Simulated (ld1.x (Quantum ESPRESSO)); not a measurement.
## vanadium (V) RRKJ: all-electron and pseudo phase curves

* Element: V (Z = 23)
* Generator: ld1.x (Quantum ESPRESSO) 7.5
* Type: norm-conserving RRKJ (Kleinman–Bylander form)
* Functional: PBE
* Relativity: scalar-relativistic
* Frozen core: [Ne]
* Valence charge: 13
* Reference configuration: 3s2 3p6 3d3 4s2 4p0
* Partial waves: 3s (bound): rc 0.95 bohr; 3p (bound): rc 1.25 bohr; 3d (bound): rc 1.50 bohr
* Local potential: all-electron potential smoothed inside 1.40 bohr (lloc = -2)
* Core correction: none
* rho0: 0.02

Occupied shells without a wave of their own: 4s. They enter only through the test configuration that unscreens the potential.

The phase is arctan(r·u′/u) with u = r·R(r), unwrapped; energies in Ry, scanned from -7 to 5 Ry. A pole is an energy at which the radial function vanishes at the test radius. The pseudo phase is shifted by a multiple of π to meet the all-electron one at the reference energy, and phase errors are pseudo minus all-electron; the curves can meet again beyond the range given. Levels narrower than the energy grid can be missing from the lists of poles.

| channel | radius (bohr) | reference energy (Ry) | poles, all-electron | poles, pseudo | unbroken range about the reference energy with phases within 0.05 rad | phase error 1 Ry above the reference energy (rad) |
| --- | --- | --- | --- | --- | --- | --- |
| s | 1.64 | -5.16 | -4.41 | -4.42, 2.33 | below -1.2 | -0.003 |
| p | 1.64 | -3.24 | -2.25 | -2.25 | below 3.4 | +0.001 |
| d | 1.64 | -0.38 | 1.04 | 1.10 | below 3.4 | +0.007 |

The potential misses its own reference levels by up to 1.0 eV.

Phases in the d channel:

```
E (Ry)  all-electron  pseudo
 -7.00         1.335   1.336
 -6.74         1.330   1.331
 -6.48         1.324   1.326
 -6.22         1.319   1.320
 -5.96         1.312   1.314
 -5.70         1.306   1.307
 -5.44         1.298   1.300
 -5.18         1.291   1.292
 -4.92         1.282   1.284
 -4.66         1.272   1.275
 -4.40         1.262   1.264
 -4.14         1.250   1.252
 -3.88         1.236   1.239
 -3.62         1.221   1.224
 -3.36         1.203   1.206
 -3.10         1.181   1.185
 -2.84         1.156   1.160
 -2.58         1.124   1.129
 -2.32         1.085   1.090
 -2.06         1.033   1.038
 -1.80         0.962   0.968
 -1.54         0.859   0.866
 -1.28         0.699   0.706
 -1.02         0.433   0.441
 -0.76         0.001   0.005
 -0.50        -0.531  -0.530
 -0.24        -0.943  -0.942
  0.02        -1.193  -1.191
  0.28        -1.347  -1.342
  0.54        -1.448  -1.441
  0.80        -1.520  -1.512
  1.06        -1.575  -1.564
  1.32        -1.619  -1.607
  1.58        -1.657  -1.641
  1.84        -1.690  -1.672
  2.10        -1.720  -1.699
  2.36        -1.748  -1.724
  2.62        -1.776  -1.747
  2.88        -1.805  -1.770
  3.14        -1.834  -1.793
  3.40        -1.865  -1.816
  3.66        -1.899  -1.840
  3.92        -1.937  -1.865
  4.18        -1.980  -1.892
  4.44        -2.030  -1.921
  4.70        -2.091  -1.954
  4.96        -2.164  -1.990
```

The run behind this took 1.7 s of wall time on one thread (processor not recorded).
